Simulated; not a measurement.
Reactions of C3H10O2Si (`CCO[SiH2]OC`).

Isolated molecules relaxed with PBE0-D4/def2-TZVP; ΔE leaves out vibrations. CCSD(T)/CBS is the MP2 limit (def2-TZVPP, def2-QZVPP) plus CCSD(T) − MP2 in def2-TZVPP, frozen cores. This one scheme is used for every species. def2 core potentials past Kr. For Ga, Ge, Sn outer-core shells are correlated without core-valence functions, which leaves a few kJ/mol of doubt a bond. Scalar relativity is left out up to krypton. One conformer a species, not always the lowest.

Question: Order these by ΔE at CCSD(T)/CBS, lowest first. (Estimate.)
A. `CCO[SiH2]OC` + `[BH2][GaH2]` → `B[SiH2]OC` + `CC[O][GaH2]`
B. `CCO[SiH2]OC` + `PBS` → `CCO[SiH2]P` + `COBS`
C. `CCO[SiH2]OC` + `C=[CH][SnH3]` → `CO[SiH2][SnH3]` + `C=COCC`
D. `CCO[SiH2]OC` + `B[SiH2]Cl` → `CO[SiH2][SiH2]Cl` + `BOCC`
E. `CCO[SiH2]OC` + `CC[NH][GeH3]` → `CO[SiH2][NH][GeH3]` + `CCOCC`
F. `CCO[SiH2]OC` + `[NH2][Al]([F])[SH]` → `CCO[SiH2]N` + `C[O][Al]([F])[SH]`

Answer: D (-52.0 kJ/mol), B (-12.0 kJ/mol), F (+6.9 kJ/mol), E (+37.0 kJ/mol), A (+62.5 kJ/mol), C (+117.7 kJ/mol).

Largest T1 diagnostic: 0.016, for `PBS`.

Wall times of runs on species here: PBE0-D4/def2-TZVP vibrational analysis (14 runs), 33 s to 3.2 min each. They ran on 2 to 4 threads of various AMD EPYC, Arm Neoverse and Intel Xeon processors (where recorded), plus one NVIDIA H100 GPU for 2 of the runs. Some shared hosts and GPUs; development build.
